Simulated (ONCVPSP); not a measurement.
## Scattering properties, ONCV potential for Cr (Z = 24)

* Element: chromium (Cr)
* Generator: ONCVPSP 4.0.1
* Type: optimised norm-conserving Vanderbilt (ONCV)
* Functional: LDA (Perdew-Wang 92)
* Relativity: scalar-relativistic
* Frozen core: [Ne]
* Valence charge: 14
* Reference configuration: 3s2 3p6 3d5 4p1
* Partial waves: 3s: rc 1.20 bohr, ncon 5, nbas 8, qcut 9.5 1/bohr, 1 projector; 3p+4p: rc 1.85 bohr, ncon 4, nbas 7, qcut 7.5 1/bohr, 2 projectors; 3d: rc 2.10 bohr, ncon 4, nbas 9, qcut 7.8 1/bohr, 2 projectors, debl 2.6 Ha
* Local potential: polynomial inside 0.90 bohr (lpopt 2, dvloc0 6 Ha)
* Core correction: polynomial model core, fcfact 0.45

The phase is arctan(r·R′/R) of the radial function R(r), unwrapped; energies in Ha, scanned from -4 to 5 Ha. A pole is an energy at which the radial function vanishes at the test radius. The pseudo phase is shifted by a multiple of π to meet the all-electron one at the reference energy, and phase errors are pseudo minus all-electron; the curves can meet again beyond the range given. Levels narrower than the energy grid can be missing from the lists of poles.

For each channel, where are the poles, and over which energies does the pseudopotential scatter like the atom?

```tsv
channel	radius (bohr)	reference energy (Ha)	poles, all-electron	poles, pseudo	unbroken range about the reference energy with phases within 0.05 rad	phase error 1 Ha above the reference energy (rad)
s	1.22	-2.75	-1.08	-3.56, -0.69	-3.2 to -0.3	+0.021
p	1.88	-0.07	-1.54, 4.19	-1.54, 4.21	the whole range	+0.001
d	2.13	-0.16	0.08, 3.59	0.08, 3.61	the whole range	+0.008
```

Note: ghosts flagged at negative energy: s at -98.9 eV; no localised positive-energy state flagged. A true bound ghost makes a file unfit for plane-wave use.

Phases in the p channel:

| E (Ha) | all-electron | pseudo |
| --- | --- | --- |
| -3.98 | 1.303 | 1.303 |
| -3.50 | 1.269 | 1.269 |
| -3.02 | 1.214 | 1.214 |
| -2.54 | 1.097 | 1.097 |
| -2.06 | 0.474 | 0.474 |
| -1.58 | -1.533 | -1.533 |
| -1.10 | -1.795 | -1.795 |
| -0.62 | -1.947 | -1.947 |
| -0.14 | -2.148 | -2.148 |
| 0.34 | -2.552 | -2.552 |
| 0.82 | -3.369 | -3.369 |
| 1.30 | -4.043 | -4.042 |
| 1.78 | -4.338 | -4.337 |
| 2.26 | -4.482 | -4.482 |
| 2.74 | -4.569 | -4.568 |
| 3.22 | -4.628 | -4.627 |
| 3.70 | -4.673 | -4.672 |
| 4.18 | -4.712 | -4.710 |
| 4.66 | -4.747 | -4.745 |

Cost: the ONCVPSP run behind this took 2.5 s of wall time on one thread (processor not recorded).
